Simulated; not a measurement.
Reactions of `O[SiH2][AsH2]`.

Computed with an electronic-structure code on PBE0-D4/def2-TZVP structures; ΔE is electronic, products minus reactants. CCSD(T)/CBS is the MP2 limit (def2-TZVPP, def2-QZVPP) plus CCSD(T) − MP2 in def2-TZVPP, frozen cores. This one scheme is used for every species. DFT in def2-TZVPP. B3LYP here is the variant with VWN-RPA as its local correlation; programs differ in this. For As, Se outer-core shells are correlated without core-valence functions, which leaves a few kJ/mol of doubt a bond. Scalar relativity is left out up to krypton. Each species was taken in one conformer, which may not be the lowest.

```json
{"reaction": "`O[SiH2][AsH2]` + `C#C[SiH2][SiH2]C` → `C[SiH2][SiH2][AsH2]` + `C#C[SiH2]O`", "B3LYP-D4 (kJ/mol)": "-13", "CCSD(T)/CBS(def2) (kJ/mol)": "-14"}
{"reaction": "`O[SiH2][AsH2]` + `N[SiH3]` → `[SiH3]N[AsH2]` + `O[SiH3]`", "B3LYP-D4 (kJ/mol)": "56", "CCSD(T)/CBS(def2) (kJ/mol)": "59"}
{"reaction": "`O[SiH2][AsH2]` + `CC(O)=S` → `CC(=S)O[SiH2]O` + `[AsH3]`", "B3LYP-D4 (kJ/mol)": "-52", "CCSD(T)/CBS(def2) (kJ/mol)": "-50"}
{"reaction": "`O[SiH2][AsH2]` + `CO[SiH2][SeH]` → `O[SiH2][SiH2][SeH]` + `CO[AsH2]`", "B3LYP-D4 (kJ/mol)": "136", "CCSD(T)/CBS(def2) (kJ/mol)": "145"}
{"reaction": "`O[SiH2][AsH2]` → `[AsH3]` + `O[SiH]`", "B3LYP-D4 (kJ/mol)": "202", "CCSD(T)/CBS(def2) (kJ/mol)": "211"}
{"reaction": "`O[SiH2][AsH2]` + `BO` → `B[AsH2]` + `O[SiH2]O`", "B3LYP-D4 (kJ/mol)": "41", "CCSD(T)/CBS(def2) (kJ/mol)": "32"}
{"reaction": "`O[SiH2][AsH2]` + CH₄ → `C[SiH2][AsH2]` + H₂O", "B3LYP-D4 (kJ/mol)": "93", "CCSD(T)/CBS(def2) (kJ/mol)": "87"}
{"reaction": "`O[SiH2][AsH2]` + `C[SeH]` → `C[Se][AsH2]` + `O[SiH3]`", "B3LYP-D4 (kJ/mol)": "-11", "CCSD(T)/CBS(def2) (kJ/mol)": "-6"}
{"reaction": "`O[SiH2][AsH2]` + CH₃OH → `OC[SiH2][AsH2]` + H₂O", "B3LYP-D4 (kJ/mol)": "99", "CCSD(T)/CBS(def2) (kJ/mol)": "95"}
{"reaction": "`O[SiH2][AsH2]` + `CC(=N)O` → `CC(=N)O[SiH2]O` + `[AsH3]`", "B3LYP-D4 (kJ/mol)": "-89", "CCSD(T)/CBS(def2) (kJ/mol)": "-88"}
```

Largest T1 diagnostic: 0.017, for `CC(O)=S`.

Wall-clock times of runs on species here (3 to 13 atoms): PBE0-D4/def2-TZVPP single point (26 runs), 0.2 to 4.4 s each on 2 to 4 threads, plus one NVIDIA H100 GPU for 2 of the runs; PBE0-D4/def2-TZVP vibrational analysis (21 runs), 0.8 s to 2.7 min each on 2 to 4 threads. They ran on various AMD EPYC, Arm Neoverse and Intel Xeon processors (where recorded). Some hosts and some GPUs were shared, and the program was a development build.
